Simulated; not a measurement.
Values are calculated unless marked as measured or tabulated.
Mc, configuration [Rn] 5f14 6d8 7s2 7p5 (a chosen configuration; the ground configuration is not known).

Level of theory: scalar-relativistic Kohn-Sham, PBE, spin-polarised, spherical densities, point nucleus; open shells are filled with parallel spins first (spin-orbit coupling, left out, can overturn this in heavy ions) (a radial shooting solver on a logarithmic mesh with Libxc functionals).

Energy parts (hartree):
part                        energy
total                  -50656.2849
kinetic                 70740.4726
electron-nucleus      -138405.2015
Hartree                 17730.0119
exchange-correlation     -721.5679

Orbitals (lengths in bohr, moments of r in powers of bohr; r(max) is where P^2 peaks):
| orbital | occ. | eigenvalue (hartree) | <r> | r(max) | <1/r> |
|---|---|---|---|---|---|
| 1s up | 1 | -7688.313 | 0.009176 | 0.004770 | 209.5 |
| 1s down | 1 | -7688.313 | 0.009176 | 0.004770 | 209.5 |
| 2s up | 1 | -1588.810 | 0.03870 | 0.03209 | 49.10 |
| 2s down | 1 | -1588.806 | 0.03870 | 0.03209 | 49.10 |
| 2p up | 3 | -1154.528 | 0.04013 | 0.03070 | 32.56 |
| 2p down | 3 | -1154.524 | 0.04013 | 0.03070 | 32.56 |
| 3s up | 1 | -428.6488 | 0.1017 | 0.09381 | 17.17 |
| 3s down | 1 | -428.6466 | 0.1017 | 0.09381 | 17.17 |
| 3p up | 3 | -313.5966 | 0.1132 | 0.1042 | 12.76 |
| 3p down | 3 | -313.5945 | 0.1132 | 0.1042 | 12.76 |
| 3d up | 5 | -250.5589 | 0.1048 | 0.08666 | 11.41 |
| 3d down | 5 | -250.5556 | 0.1048 | 0.08666 | 11.41 |
| 4s up | 1 | -124.5500 | 0.2171 | 0.2086 | 7.433 |
| 4s down | 1 | -124.5461 | 0.2171 | 0.2086 | 7.433 |
| 4p up | 3 | -87.52036 | 0.2479 | 0.2377 | 5.821 |
| 4p down | 3 | -87.51697 | 0.2479 | 0.2377 | 5.821 |
| 4d up | 5 | -63.56961 | 0.2563 | 0.2407 | 5.188 |
| 4d down | 5 | -63.56559 | 0.2563 | 0.2407 | 5.188 |
| 4f up | 7 | -41.84563 | 0.2425 | 0.2023 | 4.817 |
| 4f down | 7 | -41.84175 | 0.2425 | 0.2023 | 4.817 |
| 5s up | 1 | -33.63075 | 0.4266 | 0.4145 | 3.516 |
| 5s down | 1 | -33.62209 | 0.4267 | 0.4145 | 3.516 |
| 5p up | 3 | -21.26715 | 0.5005 | 0.4819 | 2.796 |
| 5p down | 3 | -21.25957 | 0.5005 | 0.4820 | 2.796 |
| 5d up | 5 | -12.45030 | 0.5624 | 0.5290 | 2.393 |
| 5d down | 5 | -12.44273 | 0.5623 | 0.5291 | 2.393 |
| 5f up | 7 | -4.44765 | 0.6555 | 0.5768 | 1.973 |
| 5f down | 7 | -4.43567 | 0.6545 | 0.5768 | 1.975 |
| 6s up | 1 | -6.93334 | 0.8547 | 0.8116 | 1.625 |
| 6s down | 1 | -6.90780 | 0.8531 | 0.8107 | 1.629 |
| 6p up | 3 | -3.47427 | 1.070 | 0.9926 | 1.237 |
| 6p down | 3 | -3.42889 | 1.068 | 0.9906 | 1.241 |
| 6d up | 5 | -1.06114 | 1.417 | 1.236 | 0.9121 |
| 6d down | 3 | -1.00697 | 1.420 | 1.234 | 0.9118 |
| 7s up | 1 | -0.86877 | 1.942 | 1.744 | 0.6676 |
| 7s down | 1 | -0.82372 | 1.954 | 1.748 | 0.6627 |
| 7p up | 3 | -0.23420 | 2.912 | 2.452 | 0.4331 |
| 7p down | 2 | -0.20597 | 2.981 | 2.478 | 0.4232 |

The highest occupied level is 7p down at -5.605 eV. The density falls to 0.001 e/bohr^3 at r = 4.93 bohr. Summed over all electrons, <r^2> = 100.4 bohr^2, which gives a Langevin (diamagnetic) susceptibility term of -79.5 x 10^-6 cm^3/mol. Spin moment in Bohr magnetons: 3.

Timing: the run behind this needed 0.39 s of wall time on one thread (processor not recorded).
